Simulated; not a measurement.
Results of a calculation; reference values are marked as such.
Species: Bk. Configuration: [Hg] 5f9.5 6p5.5 7s2 (fractional occupations, a model configuration). Level of theory: Dirac Kohn-Sham, LDA (Slater exchange, Perdew-Wang correlation), spin-unpolarised, spherical densities, point nucleus; open shells fill j = l - 1/2 first (a radial shooting solver on a logarithmic mesh with Libxc functionals).

Radial electron density D(r) = 4 pi r^2 rho(r):

r (bohr)   D(r) (e/bohr)
0.0009797          30.55
0.00115            37.04
0.001349           44.64
0.001596           53.91
0.001873           64.01
0.002198           75.28
0.002579           87.57
0.003027           100.6
0.003552           113.8
0.004168           126.6
0.004892           138.1
0.00574            147.3
0.006736           153.3
0.007905           155.5
0.009277           153.6
0.01097            148.0
0.01288            141.4
0.01511            136.1
0.01774            135.4
0.02081            141.5
0.02442            154.5
0.02866            171.1
0.03363            185.2
0.03947            190.2
0.04632            183.1
0.05436            168.2
0.06379            156.0
0.07485            156.9
0.08855            172.1
0.1039             185.8
0.1219             181.5
0.1431             156.2
0.1679             128.3
0.1971             119.4
0.2313             130.3
0.2714             138.0
0.3185             122.5
0.3737             89.69
0.4386             61.23
0.5147             48.97
0.604              46.40
0.7145             42.16
0.8384             33.98
0.9839             25.41
1.155              18.88
1.355              14.02
1.59               9.892
1.866              6.370
2.19               3.776
2.57               2.194
3.016              1.363
3.539             0.9232
4.153             0.6289
4.912             0.3791
5.765             0.1975
6.765            0.08329
7.939            0.02747
9.316           0.006866
10.93           0.001259
12.83          0.0001638

D(r) has 4 maxima, at r = 0.00791, 0.0388, 0.109, 0.267 bohr, and minima at 0.0168, 0.0685, 0.192 bohr, inside which lie 2.11, 10.83, 30.25 electrons.

The calculation behind this took 0.18 s of wall time on one thread (processor not recorded).
